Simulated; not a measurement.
Ra+, configuration [Rn] 7s1.

Calculated with a radial shooting solver on a logarithmic mesh with Libxc functionals: Dirac Kohn-Sham, Slater X-alpha with alpha = 0.633, spin-unpolarised, spherical densities, finite nucleus; Fermi nuclear charge, rms radius 5.7211 fm.

Energy parts (eV):
part                   energy
total              -680156.07
kinetic             813797.70
electron-nucleus  -1739369.58
Hartree             256235.17
exchange            -10819.37

Orbitals (lengths in bohr, moments of r in powers of bohr):
orbital  occ.  eigenvalue (eV)   <1/r>      <r>       <r^4>      <r^2>
1s1/2       2        -103774.2   113.3  0.01458   2.485e-07  0.0002969
2s1/2       2        -19050.00   28.38  0.06052  0.00003448   0.004407
2p1/2       2        -18359.53   28.36  0.04925  0.00001993   0.003060
2p3/2       4        -15291.27   21.64  0.05893  0.00003516   0.004231
3s1/2       2        -4724.162   10.37   0.1574    0.001233    0.02851
3p1/2       2        -4407.091   10.29   0.1482    0.001052    0.02570
3p3/2       4        -3709.122   8.514   0.1657    0.001594    0.03191
3d3/2       4        -3191.702   8.419   0.1433    0.001022    0.02409
3d5/2       6        -3046.888   8.046   0.1485    0.001154    0.02575
4s1/2       2        -1158.982   4.434   0.3443     0.02580     0.1340
4p1/2       2        -1017.743   4.328   0.3434     0.02657     0.1343
4p3/2       4        -839.9061   3.713   0.3793     0.03913     0.1634
4d3/2       4        -610.6997   3.529   0.3785     0.04250     0.1653
4d5/2       6        -577.6833   3.397   0.3896     0.04744     0.1748
4f5/2       6        -277.4520   3.107   0.3858     0.05675     0.1757
4f7/2       8        -269.2584   3.057   0.3915     0.05998     0.1807
5s1/2       2        -243.7707   1.928   0.7332      0.5115     0.6015
5p1/2       2        -191.0724   1.814   0.7688      0.6372     0.6645
5p3/2       4        -151.8591   1.588   0.8512      0.9592     0.8143
5d3/2       4         -75.2838   1.348   0.9827       1.879      1.101
5d5/2       6         -69.7488   1.299    1.014       2.140      1.173
6s1/2       2         -38.6480  0.7829    1.682       14.62      3.168
6p1/2       2         -24.7431  0.6783    1.922       26.35      4.169
6p3/2       4         -19.1170  0.5872    2.185       44.58      5.395
7s1/2       1          -6.9214  0.2845    4.405       696.6      21.73

The highest occupied level is 7s1/2 at -6.921 eV. The density falls to 0.001 e/bohr^3 at r = 4.81 bohr. Summed over all electrons, <r^2> = 81.14 bohr^2, which gives a Langevin (diamagnetic) susceptibility term of -64.3 x 10^-6 cm^3/mol. For comparison, the ionisation energy in NIST's Atomic Spectra Database is 10.147 eV (measured). In exact Kohn-Sham theory the highest level is minus the ionisation energy, but local and semilocal functionals leave it too shallow, through self-interaction and a potential that decays too fast; potentials with the right tail come closer.

Beside tabulated values, note that spin-unpolarised runs miss the spin-polarisation part of the exchange energy of open shells.

The run behind this took 0.18 s of wall time on one thread (processor not recorded).
